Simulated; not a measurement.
`N#CC(F)F` + `[SiH3]S` → `N#CS[SiH3]` + `FCF`  (substitution at a C–C bond)

Calculated with an electronic-structure code (gas phase, PBE0-D4/def2-TZVP geometries, no zero-point term in ΔE). CBS: MP2 limit from def2 TZ/QZ plus the TZ coupled-cluster correction, frozen cores. This one scheme is used for every species. Functionals use def2-TZVPP. B3LYP here is the variant with VWN-RPA as its local correlation; programs differ in this.

```
             level  ΔE (eV)
            PBE-D4    -0.19
           ωB97M-V    -0.09
               PBE    -0.17
             B3LYP    -0.15
         CAM-B3LYP    -0.10
RPA@PBE/def2-TZVPP    -0.10
SCS-MP2/def2-TZVPP    -0.15
      HF/CBS(def2)    -0.06
```

What does CCSD(T)/CBS give? (An estimate is asked.)

Computed: -0.13 eV. The listed levels differ from it by -0.06, 0.04, -0.04, -0.02, 0.03, 0.03, -0.02, 0.07 eV.

Largest T1 diagnostic among the species: 0.014.

The D4 term adds −0.03 eV with B3LYP and −0.02 eV with PBE0; it sums over pairs of atoms, weighted by their polarisabilities, and B3LYP, whose exchange is more repulsive, gets the larger term. In def2-TZVPP, CCSD(T) changes the Hartree–Fock value by −0.05 eV (the triples alone add −0.03 eV) and MP2 changes it by −0.12 eV. At CCSD(T), def2-SVP lies +0.16 eV from the extrapolated value and def2-TZVPP +0.03 eV.

CCSD(T)/CBS has its own doubt, a few kJ/mol and more with outer-core shells, so smaller differences from it don't rank the levels.

Wall-clock times of runs on species here (5 to 7 atoms): CCSD(T)/def2-SVP single point (4 runs), 0.3 to 1.4 s each; PBE0-D4/def2-TZVPP single point (4 runs), 0.45 to 2.4 s each; PBE0-D4/def2-TZVP relaxation (4 runs), 2.4 to 17 s each; PBE0-D4/def2-TZVP vibrational analysis (4 runs), 7 to 98 s each. They ran on 2 to 4 threads of Intel Xeon Platinum 8488C (where recorded). Some hosts were shared with other jobs. The program was a development build.
